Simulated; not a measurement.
The neon ion Ne2+, 8 electrons, occupied as [He] 2s1 2p5 (not the ground configuration).

Method: scalar-relativistic Kohn-Sham, B86b exchange with PBE correlation, spin-unpolarised, spherical densities, finite nucleus; Fermi nuclear charge, rms radius 3.0055 fm; computed with a radial shooting solver on a logarithmic mesh with Libxc functionals.

Energy parts (hartree):
total: -125.81955
kinetic: 125.84886
electron-nucleus: -291.81749
Hartree: 51.30096
exchange-correlation: -11.15188

Orbitals (lengths in bohr, moments of r in powers of bohr; r(max) is where P^2 peaks):
orbital  occ.  eigenvalue (hartree)     <r^4>    <r^2>  r(max)
1s          2             -32.38637  0.002941  0.03358  0.1025
2s          1              -2.86750     1.273   0.8264  0.6607
2p          5              -2.00745     1.584   0.8411  0.5844

The highest occupied level is 2p at -54.626 eV. Summed over all electrons, <r^2> = 5.099 bohr^2, which gives a Langevin (diamagnetic) susceptibility term of -4.04 x 10^-6 cm^3/mol.

Run time: the calculation behind this took 0.04 s on one thread (processor not recorded).
